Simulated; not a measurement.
Ionisation ladder of carbon, from C I to C VI. Each ion is in the ground configuration listed by NIST, and IE = E(next ion) - E(this ion), with E = 0 for the bare nucleus. Method: Dirac Kohn-Sham, PBE, spin-unpolarised, spherical densities, finite nucleus; open shells are shared between the two j in proportion to 2j + 1; Fermi nuclear charge, rms radius 2.4702 fm; computed with a radial shooting solver on a logarithmic mesh with Libxc functionals.

C I: configuration [He] 2s2 2p2; E (hartree) -37.76481; IE, Delta-SCF (eV) 10.861; -e(HOMO) (eV) 5.282; HOMO 2p3/2; IE, NIST (eV) 11.260; kind exp.; error (eV) -0.399
C II: configuration [He] 2s2 2p1; E (hartree) -37.36566; IE, Delta-SCF (eV) 24.156; -e(HOMO) (eV) 17.000; HOMO 2p3/2; IE, NIST (eV) 24.383; kind exp.; error (eV) -0.227
C III: configuration [He] 2s2; E (hartree) -36.47795; IE, Delta-SCF (eV) 48.194; -e(HOMO) (eV) 40.378; HOMO 2s1/2; IE, NIST (eV) 47.888; kind exp.; error (eV) +0.306
C IV: configuration [He] 2s1; E (hartree) -34.70685; IE, Delta-SCF (eV) 63.884; -e(HOMO) (eV) 56.105; HOMO 2s1/2; IE, NIST (eV) 64.494; kind exp.; error (eV) -0.609
C V: configuration [He]; E (hartree) -32.35915; IE, Delta-SCF (eV) 399.51; -e(HOMO) (eV) 357.73; HOMO 1s1/2; IE, NIST (eV) 392.09; kind theory; error (eV) +7.4
C VI: configuration 1s1; E (hartree) -17.67741; IE, Delta-SCF (eV) 481.03; -e(HOMO) (eV) 441.66; HOMO 1s1/2; IE, NIST (eV) 489.99; kind theory; error (eV) -9.0

Reference values: NIST Atomic Spectra Database (exp. = measured, semi-emp. = semi-empirical, theory = theoretical value adopted there). The ionisation energy per charge of the ion left behind rises most, in proportion, at C V ([He]), from 15.971 to 79.902 eV. Against the entries that are not theoretical the mean signed error is -1.2 % and the largest -3.5 %. Spin polarisation and multiplet splitting are left out, so open shells lie too high by an amount that depends on their filling.

Beside tabulated values, note that spin-unpolarised runs miss the spin-polarisation part of the exchange energy of open shells.

Time and hardware: 6 timed runs behind this took 0.02 to 2.7 s of wall time each (median 0.02 s), on one thread (processor not recorded).
